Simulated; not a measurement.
Polarisability of the astatine ion At7+, [Xe] 4f14 5d10, at imaginary frequency. Calculated with a radial shooting solver on a logarithmic mesh with Libxc functionals: non-relativistic Kohn-Sham, PBE, spin-polarised, spherical densities, point nucleus; relativity is left out, which matters for an element this heavy. Response by self-consistent Sternheimer equations with the Hartree and adiabatic LDA kernel.

w (hartree),alpha1(iw) (bohr^3),alpha2(iw) (bohr^5)
0.00266,1.719,2.721
0.0143,1.719,2.721
0.0360,1.719,2.720
0.0697,1.718,2.718
0.118,1.716,2.714
0.186,1.711,2.704
0.280,1.702,2.684
0.413,1.682,2.642
0.605,1.642,2.563
0.892,1.561,2.415
1.35,1.404,2.162
2.12,1.124,1.768
3.59,0.7176,1.216
6.94,0.3173,0.5776
17.5,0.08511,0.1321

Static values: alpha1 = 1.719 bohr^3 (0.2547 angstrom^3; uncoupled 2.612), alpha2 = 2.721 bohr^5, alpha3 = 6.720 bohr^7. C6 = 6.793, C8 = 54.34, triple-dipole C9 = 8.422 atomic units. One-pole (London) frequency 4 C6 / (3 alpha1^2) = 3.065 hartree, against 4.598 for minus the highest occupied eigenvalue.

Timing: the run behind this took 3.2 s (wall time) on one thread (processor not recorded).
